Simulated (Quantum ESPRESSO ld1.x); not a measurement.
Values are calculated unless marked as measured or tabulated.
Input file for ld1.x (Quantum ESPRESSO 7.5):

```
 &input
    atom='Bk',
    iswitch=1,
    rel=0,
    lsd=1,
    dft='SLA-NOC',
    config='[Xe] 4f14 5d10 5f8 6s1.75 6p6 7s0.25',
    verbosity='high',
    prefix='ld1',
    max_out_wfc=37,
    file_charge='ld1.rho',
 /
```

Command: `OMP_NUM_THREADS=1 ld1.x < ld1.in > ld1.out`

It prints (banner and zero overlaps left out):

```
     Program LD1 v.7.5 starts

     --------------------------- All-electron run ----------------------------

     atomic number is 97.00
     dft =SLA-NOC   lsd =1 sic =0 latt =0  beta=0.20 tr2=1.0E-14
     Exchange-correlation= SLA-NOC
                           (   1   0   0   0   0   0   0)
     mesh =2023 r(mesh) =  99.61264 a.u. xmin = -7.00 dx = 0.00800
     1 Ry =  13.60569312 eV

     n l     nl                  e(Ry)          e(Ha)          e(eV)
     1 0     1S 1( 1.00)   -8238.841233582   -4119.420616791-112095.1455132
     2 0     2S 1( 1.00)   -1446.103230422    -723.051615211 -19675.2367773
     2 1     2P 1( 3.00)   -1402.054686690    -701.027343345 -19075.9258088
     3 0     3S 1( 1.00)    -372.153437830    -186.076718915  -5063.4054698
     3 1     3P 1( 3.00)    -350.277468709    -175.138734355  -4765.7677472
     4 0     4S 1( 1.00)     -97.739901962     -48.869950981  -1329.8191120
     4 1     4P 1( 3.00)     -87.447715959     -43.723857979  -1189.7867876
     3 2     3D 1( 5.00)    -309.267960660    -154.633980330  -4207.8049655
     5 0     5S 1( 1.00)     -22.935009459     -11.467504730   -312.0467005
     5 1     5P 1( 3.00)     -18.808447048      -9.404223524   -255.9019587
     4 2     4D 1( 5.00)     -68.167128846     -34.083564423   -927.4610362
     4 3     4F 1( 7.00)     -41.280119824     -20.640059912   -561.6446424
     5 2     5D 1( 5.00)     -11.509674820      -5.754837410   -156.5971036
     5 3     5F 1( 7.00)      -3.009716279      -1.504858139    -40.9492761
     6 0     6S 1( 1.00)      -4.743524295      -2.371762148    -64.5389359
     6 1     6P 1( 3.00)      -3.551720277      -1.775860138    -48.3236161
     7 0     7S 1( 0.25)      -1.510336579      -0.755168289    -20.5491760
     1 0     1S 2( 1.00)   -8238.840007662   -4119.420003831-112095.1288337
     2 0     2S 2( 1.00)   -1446.093585830    -723.046792915 -19675.1055559
     2 1     2P 2( 3.00)   -1402.048659096    -701.024329548 -19075.8437992
     3 0     3S 2( 1.00)    -372.074423637    -186.037211819  -5062.3304269
     3 1     3P 2( 3.00)    -350.203742203    -175.101871101  -4764.7646469
     4 0     4S 2( 1.00)     -97.693522960     -48.846761480  -1329.1880935
     4 1     4P 2( 3.00)     -87.399623968     -43.699811984  -1189.1324628
     3 2     3D 2( 5.00)    -309.211044919    -154.605522460  -4207.0305874
     5 0     5S 2( 1.00)     -22.650044184     -11.325022092   -308.1695504
     5 1     5P 2( 3.00)     -18.513367238      -9.256683619   -251.8871933
     4 2     4D 2( 5.00)     -68.114167849     -34.057083925   -926.7404651
     4 3     4F 2( 7.00)     -41.209008312     -20.604504156   -560.6771210
     5 2     5D 2( 5.00)     -11.196035493      -5.598017747   -152.3298231
     5 3     5F 2( 1.00)      -2.699764813      -1.349882406    -36.7321715
     6 0     6S 2( 0.75)      -4.523942217      -2.261971109    -61.5513695
     6 1     6P 2( 3.00)      -3.369312783      -1.684656391    -45.8418358
     7 0     7S 2( 0.00)      -1.426719887      -0.713359944    -19.4115130

     final scf error:  6.3E-15 reached in  35 iterations

     Etot =  -58163.604472 Ry,  -29081.802236 Ha, -791356.153373 eV
     Total magnetization:    6.50 Bohr mag.

     Ekin =   58163.604473 Ry,   29081.802237 Ha,  791356.153393 eV
     Encl = -137863.342211 Ry,  -68931.671106 Ha,-1875726.327037 eV
     Eh   =   22442.563425 Ry,   11221.281713 Ha,  305346.630857 eV
     Exc  =    -906.430159 Ry,    -453.215080 Ha,  -12332.610586 eV

     normalization and overlap integrals

     s(1S/1S) =  1.000000  <r> =   0.0156  <r2> =    0.0003  r(max) =   0.0104
     s(2S/2S) =  1.000000  <r> =   0.0651  <r2> =    0.0050  r(max) =   0.0558
     s(2P/2P) =  1.000000  <r> =   0.0549  <r2> =    0.0036  r(max) =   0.0432
     s(3S/3S) =  1.000000  <r> =   0.1615  <r2> =    0.0297  r(max) =   0.1504
     s(3P/3P) =  1.000000  <r> =   0.1529  <r2> =    0.0270  r(max) =   0.1410
     s(4S/4S) =  1.000000  <r> =   0.3415  <r2> =    0.1311  r(max) =   0.3267
     s(4P/4P) =  1.000000  <r> =   0.3399  <r2> =    0.1307  r(max) =   0.3215
     s(3D/3D) =  1.000000  <r> =   0.1321  <r2> =    0.0203  r(max) =   0.1092
     s(5S/5S) =  1.000000  <r> =   0.6941  <r2> =    0.5378  r(max) =   0.6605
     s(5P/5P) =  1.000000  <r> =   0.7201  <r2> =    0.5813  r(max) =   0.6766
     s(4D/4D) =  1.000000  <r> =   0.3340  <r2> =    0.1279  r(max) =   0.3089
     s(4F/4F) =  1.000000  <r> =   0.3168  <r2> =    0.1165  r(max) =   0.2591
     s(5D/5D) =  1.000000  <r> =   0.7897  <r2> =    0.7069  r(max) =   0.7213
     s(5F/5F) =  1.000000  <r> =   1.0664  <r2> =    1.3522  r(max) =   0.8532
     s(6S/6S) =  1.000000  <r> =   1.5308  <r2> =    2.6110  r(max) =   1.4011
     s(6P/6P) =  1.000000  <r> =   1.6992  <r2> =    3.2324  r(max) =   1.5300
     s(7S/7S) =  1.000000  <r> =   3.4529  <r2> =   13.2037  r(max) =   3.2197
     s(1S/1S) =  1.000000  <r> =   0.0156  <r2> =    0.0003  r(max) =   0.0104
     s(2S/2S) =  1.000000  <r> =   0.0651  <r2> =    0.0050  r(max) =   0.0558
     s(2P/2P) =  1.000000  <r> =   0.0549  <r2> =    0.0036  r(max) =   0.0432
     s(3S/3S) =  1.000000  <r> =   0.1615  <r2> =    0.0297  r(max) =   0.1504
     s(3P/3P) =  1.000000  <r> =   0.1529  <r2> =    0.0270  r(max) =   0.1410
     s(4S/4S) =  1.000000  <r> =   0.3414  <r2> =    0.1310  r(max) =   0.3267
     s(4P/4P) =  1.000000  <r> =   0.3398  <r2> =    0.1307  r(max) =   0.3215
     s(3D/3D) =  1.000000  <r> =   0.1321  <r2> =    0.0203  r(max) =   0.1092
     s(5S/5S) =  1.000000  <r> =   0.6926  <r2> =    0.5356  r(max) =   0.6605
     s(5P/5P) =  1.000000  <r> =   0.7184  <r2> =    0.5788  r(max) =   0.6766
     s(4D/4D) =  1.000000  <r> =   0.3339  <r2> =    0.1278  r(max) =   0.3089
     s(4F/4F) =  1.000000  <r> =   0.3167  <r2> =    0.1163  r(max) =   0.2591
     s(5D/5D) =  1.000000  <r> =   0.7880  <r2> =    0.7045  r(max) =   0.7213
     s(5F/5F) =  1.000000  <r> =   1.0843  <r2> =    1.4099  r(max) =   0.8532
     s(6S/6S) =  1.000000  <r> =   1.5541  <r2> =    2.6920  r(max) =   1.4124
     s(6P/6P) =  1.000000  <r> =   1.7325  <r2> =    3.3605  r(max) =   1.5423
     s(7S/7S) =  1.000000  <r> =   3.4720  <r2> =   13.3818  r(max) =   3.2197

     ------------------------ End of All-electron run ------------------------
```

Run on one thread of a shared host, so times are rough (Intel(R) Xeon(R) Processor @ 2.60GHz): 0.46 s of CPU time, 1.4 s wall, 35 iterations on 2023 mesh points.
